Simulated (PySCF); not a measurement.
Ga(CNMe)F3, C2H3F3GaN.
Cartesian coordinates in Å at the PBE0-D3(BJ)/def2-SVP level; atoms count from 1:
```xyz
10
C2H3F3GaN angstrom
Ga    -0.0078   -0.0166   -2.4178
C      0.0370   -0.0149   -0.3075
N      0.0339   -0.0086    0.8478
C      0.0297    0.0012    2.2564
H     -1.0078   -0.0272    2.6166
H      0.5189    0.9171    2.6150
H      0.5729   -0.8784    2.6281
F      1.7044   -0.0228   -2.7964
F     -0.8732    1.4797   -2.7181
F     -0.8836   -1.5062   -2.7197
```

Computed with PySCF, TDDFT PBE0/def2-SVPD, vertical, gas phase, core orbitals frozen in the response. Relativistic effects, spin–orbit coupling among them, are left out although an element past zinc is present.

Kohn–Sham orbitals with the atoms that hold most of them (Löwdin shares over 4%, at most four atoms; ? is withheld):

| orbital | ε (eV) | atoms |
| --- | --- | --- |
| HOMO-3 | -10.39 | F9 27%, F10 27%, F8 27%, C2 11% |
| HOMO-2 | -10.35 | F9 33%, F10 32%, F8 29%, Ga1 5% |
| HOMO-1 | -10.35 | F8 33%, F10 31%, F9 30%, Ga1 5% |
| HOMO | -10.23 | ? |
| LUMO | -1.78 | C2 45%, N3 32%, Ga1 8%, C4 5% |
| LUMO+1 | -1.78 | C2 45%, N3 32%, Ga1 8%, C4 5% |
| LUMO+2 | -0.49 | C4 41%, Ga1 10%, H7 10%, H6 10% |

Q: Give the leading atoms of the HOMO.

A: F8 (bonded to Ga) 34%; F10 (bonded to Ga) 33%; F9 (bonded to Ga) 33%.

Within 0.005 eV of a neighbour in this list lie HOMO-2/HOMO-1 and LUMO/LUMO+1.

Q: The HOMO–LUMO gap is 8.45 eV. Where does the response calculation put the lowest singlet, and from which orbitals?

A: S1 is at 7.32 eV (f = 0.0008), 1.13 eV below the gap, made of HOMO→LUMO/LUMO+1 (≥92%). S1/S2 lie within about 0.01 eV of each other. 

Next come S2 at 7.33 eV (f 0.0009), HOMO→LUMO/LUMO+1 (≥90%); S3 at 7.41 eV (f 0.0035), HOMO-2/HOMO-1→LUMO/LUMO+1 (≥64%), HOMO-3→LUMO/LUMO+1 (≥29%); S4 at 7.41 eV (f 0.0041), HOMO-2/HOMO-1→LUMO/LUMO+1 (≥58%), HOMO-3→LUMO/LUMO+1 (≥35%); S5 at 7.42 eV (f 0.0003), HOMO-2/HOMO-1→LUMO/LUMO+1 (≥92%).

Orbitals of the list HOMO-3 to LUMO+2 that lie within 0.01 eV of each other are written together with a slash and their weights summed (≥ marks a lower bound); for degenerate orbitals outside that list single weights are arbitrary.

The TDDFT PBE0/def2-SVPD run behind this (10 atoms in its input) took 28 s (wall time) on one thread of Intel Xeon 6975P-C, with a peak memory of 0.87 GiB. The host was shared with other jobs, which can slow a run.
